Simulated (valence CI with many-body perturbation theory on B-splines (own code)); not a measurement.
**Which ion has this spectrum?**

A relativistic CI+MBPT calculation for an atom or ion with 6 electrons gives these levels (eV):

```
J  Parity      E     g
0    even      0      
1    even  13076  1.42
2    even  13082  1.06
2     odd  13584  1.40
1     odd  13759  1.09
2    even  26316  1.24
0    even  26443      
2     odd  26655  1.50
3     odd  26686  1.22
0     odd  26860      
2     odd  26891  0.98
1     odd  26896  1.24
1     odd  26898  1.21
2    even  27436  1.24
```

The energies are calculated, and their last digits are not significant.

(1) Which is it?
A. Ts111+
B. Og112+
C. Mc109+
D. Cn106+

Results:

(1) C. Mc109+, ground level (2s^2 2p1/2^2) J=0.

The run behind this took 5.7 min of wall time on one thread of Intel Xeon Platinum 8375C (Ice Lake). The host was shared, so the time is rough.
